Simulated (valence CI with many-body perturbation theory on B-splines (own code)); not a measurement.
**E1 line list for Ts³⁴⁺**

Level of theory: configuration interaction combined with many-body perturbation theory (CI+MBPT): five valence electrons over a frozen Dirac-Fock core [Xe] 4f14 5d10, a basis of 7 s, 7 p, 7 d, 7 f, 4 g, 2 h functions for each j, with the one-electron correlation potential Σ1, the two-electron term Σ2, the three-electron term Σ3, Breit, model QED; selected CI, second order for the rest, scaled by the run's own slope (own B-spline code, finite nucleus).

No measured spectrum was set against this ion. As an estimate, large intervals hold to a few tenths of a per cent, small ones and those within an open d or f shell to about a per cent. Among the levels kept, up to 890 cm⁻¹ of a level comes from second order outside the variational space, and about a tenth of that is noise between levels of different J, which matters for small intervals. The start configuration was taken from a lighter ion of the sequence.

Lines 1 to 50 of 538 in falling wavelength, among levels below 346520 cm⁻¹, chosen from the strongest by gf and those to the six lowest levels. Wavelengths and rates use the calculated energies. Electric multipoles are in the length gauge, E1 and E2 with the static RPA response of the core. Weak lines are less certain than strong ones. Lines between different terms over intervals too small for the method are left out, as are lines whose strength nearly cancels. Where a level lies close to another of its J and parity, the split of strength between their lines is uncertain. The highest levels of a list are the least certain.

Levels are named by their leading jj configuration (3d3/2^4 stands for four electrons in 3d with j = 3/2), which in mixed levels can hold well under half, so a name can repeat and another be missing. Letters in brackets count levels of one name in rising energy.

| λ vac (Å) | Upper | Lower | A (s⁻¹) | S (a.u.) |
| --- | --- | --- | --- | --- |
| 4616 | (5f5/2^3 5f7/2 6s) J=9/2 [f] | (5f5/2^3 5f7/2^2) J=11/2 [g] | 6.39e+02 | 3.10e-04 |
| 3891 | (5f5/2^3 5f7/2^2) J=17/2 [c] | (5f5/2^3 5f7/2 6s) J=15/2 [b] | 2.77e+02 | 1.45e-04 |
| 3605 | (5f5/2^3 5f7/2 6s) J=15/2 [b] | (5f5/2^3 5f7/2^2) J=17/2 [b] | 4.32e+02 | 1.60e-04 |
| 3486 | (5f5/2^2 5f7/2^2 6s) J=11/2 [f] | (5f5/2^2 5f7/2^3) J=11/2 [f] | 7.84e+02 | 1.97e-04 |
| 3486 | (5f5/2^2 5f7/2^2 6s) J=5/2 [d] | (5f5/2^3 6s^2) J=5/2 | 1.39e+03 | 1.74e-04 |
| 3312 | (5f5/2^2 5f7/2^2 6s) J=3/2 [a] | (5f5/2^3 5f7/2^2) J=5/2 [g] | 1.83e+03 | 1.31e-04 |
| 3075 | (5f5/2^4 6s) J=7/2 | (5f5/2^4 5f7/2) J=7/2 [a] | 4.59e+01 | 5.28e-06 |
| 2641 | (5f5/2^3 5f7/2 6s) J=9/2 [c] | (5f5/2^3 5f7/2^2) J=11/2 [c] | 1.20e+03 | 1.09e-04 |
| 2530 | (5f5/2^2 5f7/2^2 6s) J=13/2 [b] | (5f5/2^3 5f7/2^2) J=15/2 [d] | 2.48e+03 | 2.78e-04 |
| 2485 | (5f5/2^2 5f7/2^3) J=7/2 [d] | (5f5/2^3 5f7/2 6s) J=9/2 [e] | 1.75e+03 | 1.06e-04 |
| 2416 | (5f5/2^2 5f7/2^2 6s) J=11/2 [b] | (5f5/2^2 5f7/2^3) J=11/2 [a] | 1.39e+03 | 1.16e-04 |
| 2367 | (5f5/2^4 6s) J=3/2 | (5f5/2^4 5f7/2) J=1/2 | 1.93e+02 | 5.05e-06 |
| 2249 | (5f5/2^2 5f7/2^2 6s) J=17/2 [a] | (5f5/2^3 5f7/2^2) J=17/2 [c] | 2.02e+03 | 2.04e-04 |
| 2222 | (5f5/2^2 5f7/2^2 6s) J=7/2 [b] | (5f5/2^2 5f7/2^3) J=7/2 [a] | 2.96e+03 | 1.28e-04 |
| 2147 | (5f5/2^2 5f7/2^2 6s) J=11/2 [f] | (5f5/2^3 5f7/2^2) J=9/2 [i] | 1.89e+03 | 1.11e-04 |
| 2109 | (5f5/2^4 6s) J=9/2 | (5f5/2^4 5f7/2) J=7/2 [a] | 9.64e+01 | 4.47e-06 |
| 2056 | (5f5/2^2 5f7/2^2 6s) J=15/2 [d] | (5f5/2^2 5f7/2^3) J=15/2 [b] | 1.90e+03 | 1.30e-04 |
| 2056 | (5f5/2^2 5f7/2^2 6s) J=9/2 [f] | (5f5/2^3 5f7/2^2) J=7/2 [h] | 3.86e+03 | 1.66e-04 |
| 2010 | (5f5/2^2 5f7/2^2 6s) J=9/2 [e] | (5f5/2^2 5f7/2^3) J=9/2 [c] | 1.89e+03 | 7.57e-05 |
| 2003 | (5f5/2^2 5f7/2^2 6s) J=9/2 [c] | (5f5/2^3 5f7/2^2) J=9/2 [h] | 2.76e+03 | 1.10e-04 |
| 1987 | (5f5/2^4 6s) J=3/2 | (5f5/2^4 5f7/2) J=3/2 [a] | 2.23e+03 | 3.46e-05 |
| 1920 | (5f5/2^3 5f7/2 6s) J=13/2 [b] | (5f5/2^3 5f7/2^2) J=15/2 [a] | 1.86e+03 | 9.10e-05 |
| 1905 | (5f5/2^2 5f7/2^2 6s) J=13/2 [c] | (5f5/2^3 5f7/2^2) J=11/2 [g] | 3.29e+03 | 1.57e-04 |
| 1865 | (5f5/2^2 5f7/2^2 6s) J=13/2 [e] | (5f5/2^2 5f7/2^3) J=15/2 [b] | 3.18e+03 | 1.42e-04 |
| 1854 | (5f5/2^4 6s) J=3/2 | (5f5/2^4 5f7/2) J=5/2 [a] | 3.64e+02 | 4.58e-06 |
| 1838 | (5f5/2^3 5f7/2 6s) J=9/2 [f] | (5f5/2^3 5f7/2^2) J=9/2 [f] | 2.88e+03 | 8.85e-05 |
| 1835 | (5f5/2^3 5f7/2 6s) J=5/2 [d] | (5f5/2^4 5f7/2) J=7/2 [c] | 3.91e+03 | 7.16e-05 |
| 1787 | (5f5/2^4 6s) J=5/2 | (5f5/2^4 5f7/2) J=3/2 [a] | 3.17e+02 | 5.35e-06 |
| 1736 | (5f5/2^2 5f7/2^2 6s) J=5/2 [d] | (5f5/2^3 5f7/2^2) J=5/2 [g] | 4.35e+03 | 6.74e-05 |
| 1719 | (5f5/2^2 5f7/2^2 6s) J=15/2 [b] | (5f5/2^3 5f7/2^2) J=17/2 [c] | 1.96e+04 | 7.84e-04 |
| 1688 | (5f5/2^2 5f7/2^2 6s) J=7/2 [d] | (5f5/2^2 5f7/2^3) J=9/2 [a] | 7.42e+03 | 1.41e-04 |
| 1672 | (5f5/2^2 5f7/2^2 6s) J=11/2 [d] | (5f5/2^3 5f7/2^2) J=13/2 [f] | 3.03e+03 | 8.38e-05 |
| 1624 | (5f5/2^2 5f7/2^3) J=11/2 [d] | (5f5/2^3 5f7/2 6s) J=11/2 [c] | 2.62e+03 | 6.64e-05 |
| 1615 | (5f5/2^2 5f7/2^2 6s) J=19/2 | (5f5/2^3 5f7/2^2) J=17/2 [c] | 2.46e+03 | 1.02e-04 |
| 1614 | (5f5/2^3 5f7/2 6s) J=11/2 [c] | (5f5/2^3 5f7/2^2) J=11/2 [a] | 2.60e+03 | 6.48e-05 |
| 1613 | (5f5/2^2 5f7/2^2 6s) J=11/2 [d] | (5f5/2^3 5f7/2^2) J=11/2 [g] | 3.52e+03 | 8.75e-05 |
| 1552 | (5f5/2^2 5f7/2^2 6s) J=7/2 [d] | (5f5/2^3 5f7/2^2) J=9/2 [h] | 1.48e+04 | 2.19e-04 |
| 1551 | (5f5/2^3 5f7/2 6s) J=5/2 [c] | (5f5/2^3 5f7/2^2) J=5/2 [a] | 8.64e+03 | 9.55e-05 |
| 1539 | (5f5/2^2 5f7/2^2 6s) J=17/2 [b] | (5f5/2^3 5f7/2^2) J=17/2 [c] | 4.63e+03 | 1.50e-04 |
| 1538 | (5f5/2^4 6s) J=5/2 | (5f5/2^4 5f7/2) J=7/2 [a] | 7.44e+02 | 8.01e-06 |
| 1531 | (5f5/2^2 5f7/2^2 6s) J=13/2 [e] | (5f5/2^3 5f7/2^2) J=13/2 [f] | 4.63e+03 | 1.15e-04 |
| 1507 | (5f5/2^2 5f7/2^3) J=11/2 [h] | (5f5/2^3 5f7/2 6s) J=13/2 [c] | 1.32e+04 | 2.67e-04 |
| 1499 | (5f5/2^2 5f7/2^2 6s) J=7/2 [f] | (5f5/2^2 5f7/2^3) J=9/2 [b] | 1.02e+04 | 1.36e-04 |
| 1482 | (5f5/2^2 5f7/2^2 6s) J=13/2 [e] | (5f5/2^3 5f7/2^2) J=11/2 [g] | 4.17e+03 | 9.38e-05 |
| 1469 | (5f5/2^2 5f7/2^2 6s) J=11/2 [f] | (5f5/2^2 5f7/2^3) J=9/2 [b] | 3.19e+03 | 5.99e-05 |
| 1463 | (5f5/2^3 5f7/2 6s) J=3/2 [e] | (5f5/2^3 5f7/2^2) J=5/2 [e] | 1.68e+04 | 1.04e-04 |
| 1463 | (5f5/2^2 5f7/2^3) J=9/2 [d] | (5f5/2^3 5f7/2 6s) J=11/2 [c] | 3.96e+03 | 6.12e-05 |
| 1462 | (5f5/2^3 5f7/2 6s) J=9/2 [f] | (5f5/2^3 5f7/2^2) J=11/2 [e] | 7.54e+03 | 1.16e-04 |
| 1462 | (5f5/2^2 5f7/2^3) J=15/2 [b] | (5f5/2^3 5f7/2 6s) J=15/2 [a] | 2.86e+03 | 7.05e-05 |
| 1435 | (5f5/2^2 5f7/2^2 6s) J=9/2 [f] | (5f5/2^3 5f7/2^2) J=7/2 [g] | 4.12e+03 | 6.01e-05 |

The run behind this needed 22 min of wall time on one thread of Intel Xeon at 2.3 GHz. The host was shared, so the time is rough.
